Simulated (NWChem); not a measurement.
Species: C₂H₅NOSi; SMILES C[Si@@H]1N=CO1

```xyz
10

C     -0.0044    -1.9754     0.4906
Si     0.0642    -0.3818    -0.4730
N      1.1393     0.9248     0.0881
C      0.0323     1.5335     0.3289
O     -1.1130     0.8150     0.0285
H     -0.0080    -1.7788     1.5675
H      0.8648    -2.6028     0.2588
H     -0.9056    -2.5469     0.2381
H      0.0301    -0.6052    -1.9392
H     -0.1187     2.5367     0.7357
```
Atoms are numbered in this order, from 1.

Program: NWChem. Medium grid unless said otherwise, to which SCAN and Minnesota functionals are sensitive. Geometry: optimised at B3LYP/6-31G* (spherical d). Hybrids' shares of exact exchange are those that their runs print; pure functionals count as 0. The functionals differ in more than this share.

```
row                                    share of exact exchange  orbital gap (eV)
-------------------------------------  -----------------------  ----------------
PBE/def2-TZVP                                             0.00              4.99
LDA (Slater exchange, VWN5)/def2-TZVP                     0.00              4.90
B3LYP/def2-TZVP                                           0.20          withheld
PBE0/def2-TZVP                                            0.25              7.59
M06-2X/def2-TZVP                                          0.54             10.01
```

Problem. Fit a straight line of the last column on the one before it, predict the withheld value, and compare with the run.

Solution. 
1. Means of the 4 shown rows: x = 0.198, y = 6.873. Slope Σ(x − x̄)(y − ȳ)/Σ(x − x̄)² = 1.874/0.1981 = 9.459; intercept 5.004.
2. The shown rows scatter about the line by 0.133 (root mean square); the largest residual is +0.22, at PBE0/def2-TZVP.
3. At x = 0.20 (B3LYP/def2-TZVP; inside the shown range) the line gives 6.90.
4. The run gives 7.07, +0.17 from the line, 1.3 times the scatter.
